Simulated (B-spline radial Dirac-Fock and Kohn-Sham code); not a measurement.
3p3/2 emission of Po

System: the Po atom in the configuration 1s2 2s2 2p6 3s2 3p6 3d10 4s2 4p6 4d10 4f14 5s2 5p6 5d10 6s2 6p4.

Input file task.json (cfg lists n, l and occupation; rrms is the nuclear radius in fm):

```json
{"items": [{
  "Z": 84,
  "q": 0,
  "cfg": [[1, 0, 2], [2, 0, 2], [2, 1, 6], [3, 0, 2], [3, 1, 6], [3, 2, 10], [4, 0, 2], [4, 1, 6], [4, 2, 10], [4, 3, 14], [5, 0, 2], [5, 1, 6], [5, 2, 10], [6, 0, 2], [6, 1, 4]],
  "A": 209,
  "rrms": 5.5628,
  "do": ["binding", "quiet", "decay"],
  "holes": ["K", "L1", "L2", "L3", "M1", "M2", "M3", "M4", "M5", "N1", "N2", "N3", "N4", "N5", "N6", "N7"]
}]}
```

Command: `python xray_run.py task.json out`

Level of theory: a relativistic independent-particle model: LDA orbitals of the hole state, radiative multipoles to third order, Auger rates from the Coulomb interaction with a continuum orbital, Dirac-Fock energies; an atomic code on a B-spline grid.

```csv
line,multipole,energy (eV),rate (s⁻¹),share (%)
M3-M4,E1,503.3,2.04e+11,0.173
M3-M5,E1,617.8,3.57e+12,3.04
M3-N1,E1,2303.4,1.79e+13,15.2
M3-N2,E2,2439.9,5.25e+10,0.0448
M3-N3,E2,2577.6,4.41e+10,0.0376
M3-N4,E1,2799.2,8.93e+12,7.61
Mγ,E1,2824.9,6.86e+13,58.5
M3-O1,E1,3115.2,4.07e+12,3.47
M3-N6,E2,3115.4,1.29e+11,0.110
M3-N7,E2,3121.1,7.65e+11,0.652
M3-O4,E1,3265.0,1.43e+12,1.22
M3-O5,E1,3268.4,1.10e+13,9.39
M3-P1,E1,3285.1,6.29e+11,0.536
```

The listed lines hold 100.0 % of the radiative rate. The radiative width is 0.0772 eV in the length form and 0.0766 eV in the velocity form; the two differ because the transition energies are not eigenvalue differences of the potential that gave the orbitals.

Values without a named source are computed, but for edge energies of neutral atoms, which are taken from tables.
